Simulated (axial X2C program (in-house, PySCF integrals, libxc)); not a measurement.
## AtF with a deliberately poor setting

Computed with an in-house relativistic program for diatomic molecules.

The run was started with this input:
```json
{"zs": [85, 9], "q": 0, "bas": ["dyall-v3z", "dyall-v3z"], "levels": ["PBE0", "HF", "M06", "PBE"], "cc": false, "r0": 2.11, "npts": 10, "nst": 2, "ntry": 6, "opt": {"maxit": 7}}
```
```bash
python so2c.py task.json out
```

Keys: zs atomic numbers; q charge; bas basis sets; levels methods; cc coupled cluster on or off; r0 starting distance in Å; npts points on the curve; nst determinants followed; ntry starts of the search; maxit SCF iteration limit on the curve. HF also brings MP2.

Problem. One numerical setting was spoiled on purpose. Which, and what came out?

Solution. Too few iterations allowed. States: spin-free M_S = 0, Λ = 0; 2c Ω = 0. The apparent results, which are not to be taken for properties of AtF:

```csv
Hamiltonian,level,points converged,Re (Å),ωe (cm⁻¹),De (eV),curve-fit residual (μEh)
spin-free,PBE0,0 of 10,n/a,n/a,n/a,n/a
spin-free,HF,0 of 10,n/a,n/a,n/a,n/a
spin-free,M06,0 of 10,n/a,n/a,n/a,n/a
spin-free,PBE,0 of 10,n/a,n/a,n/a,n/a
2c,PBE0,0 of 10,n/a,n/a,n/a,n/a
2c,HF,0 of 10,n/a,n/a,n/a,n/a
2c,M06,0 of 10,n/a,n/a,n/a,n/a
2c,PBE,0 of 10,n/a,n/a,n/a,n/a
```

Timing: 9 timed runs behind this (inputs of 2 atoms; 8 unconverged or failed) lasted 4.1 to 27 s of wall time each (median 7.8 s), on one thread of Arm Neoverse N1. The hosts were shared with other jobs, which can slow a run.
